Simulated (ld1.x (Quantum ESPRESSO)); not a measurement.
**titanium (Ti): PAW pseudisation with LDA (PZ), scalar-relativistic reference atom.**

```
Element                 : Ti
Generator               : ld1.x (Quantum ESPRESSO) 7.5
Type                    : PAW
Functional              : LDA (PZ)
Relativity              : scalar-relativistic
Frozen core             : [Ne]
Valence charge          : 12
Reference configuration : 3s2 3p6 3d2 4s1.75 4p0.25
Partial waves           : 3s (bound): rcut 1.45, rcutus 1.75 bohr; 4s (bound): rcut 1.45, rcutus 1.75 bohr; 3p (bound): rcut 1.55, rcutus 2.05 bohr; 4p (bound): rcut 1.55, rcutus 2.05 bohr; 3d (bound): rcut 0.90, rcutus 1.20 bohr; 3d channel at 3.65 Ry: rcut 0.90, rcutus 1.20 bohr
Local potential         : all-electron potential smoothed inside 1.05 bohr (lloc = -2)
Core correction         : Bessel-smoothed model core inside 0.90 bohr
Augmentation charge     : GAUSS, radius 1.00 bohr
```

All-electron outer shells of the reference configuration (LDA (PZ), scalar-relativistic, ld1.x):

```
shell  level (eV)  outermost node (bohr)  outermost maximum (bohr)
   2s     -535.81                   0.09                      0.27
   2p     -444.32                      –                      0.22
   3s      -62.61                   0.40                      0.87
   3p      -39.13                   0.37                      0.90
   4s       -4.81                   1.24                      2.88
   3d       -4.79                      –                      0.97
   4p       -1.71                   1.39                      3.80
```

Task: Does the generator finish with these settings?

Result: Yes, a potential is produced and its reference levels are reproduced.

Task: Is the overlap operator S = 1 + Σ q|β⟩⟨β| positive definite (Bessel basis up to 400 Ry)?

Result: No: its lowest eigenvalue is -1.418, in the p channel, so the generalised eigenproblem breaks down once the basis is large enough.

Its largest configuration-test error is -0.9 meV (3s2 3p6 3d2 4s0 4p0). Test run stopped at test 4 of 9 (negative rho).

The ghost test of this file was not conclusive. Its overlap operator is not positive definite in a basis up to 400 Ry (lowest eigenvalue p -1.42), so the file is unfit for use: the generalised eigenproblem breaks down once the basis is large enough, and its test numbers describe a broken file.

The run behind this needed 2 s of wall time on one thread (processor not recorded).
